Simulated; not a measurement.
Consider the substitution at a C–S bond: `B[SiH2]CS[SiH3]` + HBr → `B[SiH2]CBr` + `[SiH3]S`.

Program: an electronic-structure code. Geometries: PBE0-D4/def2-TZVP. ΔE: electronic, gas phase. CCSD(T)/CBS adds triple-zeta CCSD(T) − MP2 to the extrapolated MP2 energy (def2 sets, frozen cores). Functionals use def2-TZVPP. B3LYP here is the variant with VWN-RPA as its local correlation; programs differ in this. For Br outer-core shells are correlated without core-valence functions, which leaves a few kJ/mol of doubt a bond. Scalar relativity is left out up to krypton. Each species was taken in one conformer, which may not be the lowest.

Question: Is it downhill or uphill in electronic energy at CCSD(T)/CBS, and by how much? (An estimate is asked.)

Answer: the program gave: Nearly level: ΔE = +0.02 eV.

Question: What do these levels give: r2SCAN-D4, B3LYP-D4, ωB97X-V, B2PLYP, PBE, r2SCAN, PBE0, B3LYP, MP2/def2-TZVPP, HF/def2-QZVPP, MP2/def2-QZVPP, HF/CBS(def2)? (An estimate is asked.)

Answer: The calculation gave: r2SCAN-D4 0.02, B3LYP-D4 0.03, ωB97X-V 0.01, B2PLYP -0.04, PBE -0.01, r2SCAN 0.00, PBE0 -0.01, B3LYP -0.07, MP2/def2-TZVPP 0.01, HF/def2-QZVPP -0.11, MP2/def2-QZVPP 0.02, HF/CBS(def2) -0.11 eV.

Largest T1 diagnostic among the species: 0.012.

In def2-TZVPP, CCSD(T) changes the Hartree–Fock value by +0.11 eV (the triples alone add +0.02 eV) and MP2 changes it by +0.13 eV. The D4 term adds +0.10 eV with B3LYP and +0.06 eV with PBE0; it sums over pairs of atoms, weighted by their polarisabilities, and B3LYP, whose exchange is more repulsive, gets the larger term.

Wall times of runs on species here (2 to 14 atoms): PBE0-D4/def2-TZVPP single point (4 runs), 0.5 to 4.1 s each; wB97X-V/def2-TZVPP single point (4 runs), 1.1 to 11 s each; PBE0-D4/def2-TZVP relaxation (4 runs), 2.5 to 66 s each; CCSD(T)/def2-TZVPP single point (4 runs), 0.89 s to 13 min each. They ran on 2 to 4 threads of AMD EPYC 7R13 or Arm Neoverse V2 (where recorded). Some hosts were shared, and the program was a development build.
